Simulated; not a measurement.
Values are calculated unless marked as measured or tabulated.
Mo25+, configuration [Ne] 3s2 3p5.

Level of theory: scalar-relativistic Kohn-Sham, PBE, spin-polarised, spherical densities, point nucleus; open shells are filled with parallel spins first (spin-orbit coupling, left out, can overturn this in heavy ions) (a radial shooting solver on a logarithmic mesh with Libxc functionals).

Energy parts (eV):
total: -99017.189
kinetic: 102455.486
electron-nucleus: -218035.545
Hartree: 18920.984
exchange-correlation: -2358.114

Orbitals (lengths in bohr, moments of r in powers of bohr; <r^-3> diverges for s and p1/2):
| orbital | occ. | eigenvalue (eV) | <r> | <r^4> | <r^2> | <r^-3> |
|---|---|---|---|---|---|---|
| 1s up | 1 | -20958.39 | 0.03517 | 7.210e-06 | 0.001669 | - |
| 1s down | 1 | -20956.83 | 0.03517 | 7.208e-06 | 0.001669 | - |
| 2s up | 1 | -3912.304 | 0.1522 | 0.001264 | 0.02725 | - |
| 2s down | 1 | -3911.217 | 0.1522 | 0.001262 | 0.02724 | - |
| 2p up | 3 | -3623.505 | 0.1325 | 0.0008965 | 0.02138 | 2592 |
| 2p down | 3 | -3621.873 | 0.1325 | 0.0008956 | 0.02137 | 2591 |
| 3s up | 1 | -1400.142 | 0.3829 | 0.04081 | 0.1667 | - |
| 3s down | 1 | -1395.484 | 0.3832 | 0.04099 | 0.1670 | - |
| 3p up | 3 | -1306.795 | 0.3736 | 0.03941 | 0.1608 | 585.4 |
| 3p down | 2 | -1302.107 | 0.3739 | 0.03959 | 0.1611 | 584.6 |
| 3d up | 0 | -1178.091 | 0.3348 | 0.02834 | 0.1298 | 85.90 |
| 3d down | 0 | -1174.105 | 0.3347 | 0.02840 | 0.1298 | 86.13 |
| 4s up | 0 | -702.4603 | 0.7401 | 0.5187 | 0.6150 | - |
| 4s down | 0 | -700.8743 | 0.7411 | 0.5216 | 0.6166 | - |
| 4p up | 0 | -665.0853 | 0.7436 | 0.5437 | 0.6251 | 208.2 |
| 4p down | 0 | -663.5329 | 0.7447 | 0.5469 | 0.6270 | 207.9 |
| 4f up | 0 | -575.8110 | 0.6515 | 0.3387 | 0.4750 | 8.397 |
| 4f down | 0 | -573.3836 | 0.6542 | 0.3442 | 0.4789 | 8.302 |

The highest occupied level is 3p down at -1302.1 eV. For comparison, the ionisation energy in NIST's Atomic Spectra Database is 1320 eV (semi-empirical). In exact Kohn-Sham theory the highest level is minus the ionisation energy, but local and semilocal functionals leave it too shallow, through self-interaction and a potential that decays too fast; potentials with the right tail come closer.

The calculation behind this took 0.18 s of wall time on one thread (processor not recorded).
